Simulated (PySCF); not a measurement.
Isomers of C7H13FO, one GFN2-xTB conformer each. Single-point energies are computed at PBE0/pcSseg-1 (PySCF, gas phase, no added dispersion term), electronic only.

```csv
SMILES,GFN2-xTB relative energy (kJ/mol)
COC/C(C)=C/[C@H](C)F,115.5
CCOCC[C@@H]1C[C@H]1F,112.7
COC/C(C)=C\CCF,124.2
CC(C)C(C)(C)C(=O)F,0.0
```

Conformers: `[CH3:1][O:2][CH2:3]/[C:4]([CH3:5])=[CH:6]/[C@H:7]([CH3:8])[F:9]` with C1–O2–C3–C4 180°, O2–C3–C4–C5 56°, C4–C6–C7–C8 -90°; `[CH3:1][CH2:2][O:3][CH2:4][CH2:5][C@@H:6]1[CH2:7][C@H:8]1[F:9]` with C1–C2–O3–C4 -179°, C2–O3–C4–C5 -177°, O3–C4–C5–C6 68°, C4–C5–C6–C7 159°; `[CH3:1][O:2][CH2:3]/[C:4]([CH3:5])=[CH:6]\[CH2:7][CH2:8][F:9]` with C1–O2–C3–C4 180°, O2–C3–C4–C5 -116°, C4–C6–C7–C8 -139°, C6–C7–C8–F9 -66°; `[CH3:1][CH:2]([CH3:3])[C:4]([CH3:5])([CH3:6])[C:7](=[O:8])[F:9]` with C1–C2–C4–C5 -59°, C2–C4–C7–O8 -124°.

Task: What does PBE0/pcSseg-1 give for the same structures?

Result: 
| SMILES | PBE0/pcSseg-1 E (Eh) | PBE0/pcSseg-1 (kJ/mol) | GFN2-xTB (kJ/mol) | point group |
| --- | --- | --- | --- | --- |
| CC(C)C(C)(C)C(=O)F | -449.10583 | 0.0 | 0.0 | C1 |
| COC/C(C)=C/[C@H](C)F | -449.04131 | 169.4 | 115.5 | C1 |
| COC/C(C)=C\CCF | -449.03446 | 187.4 | 124.2 | C1 |
| CCOCC[C@@H]1C[C@H]1F | -449.03347 | 190.0 | 112.7 | C1 |

Both levels put the same isomer lowest; measured from each level's own lowest isomer, the values differ by up to 77.3 kJ/mol (CCOCC[C@@H]1C[C@H]1F: 112.7 against 190.0). As drawn, the lowest has a C=O bond and a quaternary carbon, which the highest lacks; the highest has a three-membered ring, which the lowest lacks. Neighbours about 10 kJ/mol apart or less (COC/C(C)=C\CCF and CCOCC[C@@H]1C[C@H]1F) can change places with a better method, another conformer or zero-point energy.

Task: Which frontier levels, dipoles and rotational constants go with these structures?

Result: 
```json
{"SMILES": "CC(C)C(C)(C)C(=O)F", "HOMO (eV, PBE0/pcSseg-1)": "-8.61", "LUMO (eV)": "-0.24", "dipole (D)": "3.20", "A, B, C (MHz)": "2096, 1299, 1221"}
{"SMILES": "COC/C(C)=C/[C@H](C)F", "HOMO (eV, PBE0/pcSseg-1)": "-7.23", "LUMO (eV)": "0.22", "dipole (D)": "2.04", "A, B, C (MHz)": "3481, 648.4, 626.9"}
{"SMILES": "COC/C(C)=C\\CCF", "HOMO (eV, PBE0/pcSseg-1)": "-6.93", "LUMO (eV)": "0.32", "dipole (D)": "2.84", "A, B, C (MHz)": "2112, 852.9, 644.7"}
{"SMILES": "CCOCC[C@@H]1C[C@H]1F", "HOMO (eV, PBE0/pcSseg-1)": "-7.40", "LUMO (eV)": "1.50", "dipole (D)": "2.14", "A, B, C (MHz)": "2967, 679.0, 616.5"}
```

Time and hardware: 4 timed runs behind this (PBE0/pcSseg-1 NMR shielding; inputs of 22 atoms) took 37 s to 2.4 min of wall time each, on one thread of AMD EPYC 7B13 or Arm Neoverse N1 (where recorded). Some hosts were shared, so the times are rough.
